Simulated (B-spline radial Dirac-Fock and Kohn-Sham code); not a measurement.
## Fm⁺: M5-N45N45 lines in intermediate coupling

System: Fm⁺, configuration [Rn] 5f12 7s1.

Level of theory: Dirac-Fock ΔSCF + Breit + QED; a B-spline atomic structure program. The two-hole levels come from diagonalising the Coulomb interaction among the jj configurations; intensities are independent-particle Coulomb rates. Kinetic energies are from the vacuum level. Correlation and solid-state effects are left out. Open outer shells are spectators and are not coupled to the holes.

```
kinetic energy (eV)  J  leading jj holes (weight)  leading LS term (weight)  intensity (%)
             2290.6  0                N4N4 (1.00)                ³P0 (0.53)            0.2
             2304.0  2                N4N4 (1.00)                ³F2 (0.63)            0.5
             2365.2  4                N4N5 (1.00)                ¹G4 (0.84)           21.4
             2366.1  1                N4N5 (1.00)                ³P1 (1.00)            6.4
             2368.4  2                N4N5 (1.00)                ³P2 (0.51)           10.0
             2373.7  3                N4N5 (1.00)                ³F3 (1.00)           10.4
             2423.1  0                N5N5 (1.00)                ¹S0 (0.53)            5.6
             2434.3  2                N5N5 (1.00)                ¹D2 (0.49)           18.9
             2439.1  4                N5N5 (1.00)                ³F4 (0.84)           26.7
```

The strongest line, by its leading LS label ³F4, lies at 2439.1 eV. The mean weight of the leading component is 1.00 in jj and 0.71 in LS coupling, so jj labels describe these levels better.

Values without a named source are computed, but for edge energies of neutral atoms, which are taken from tables.
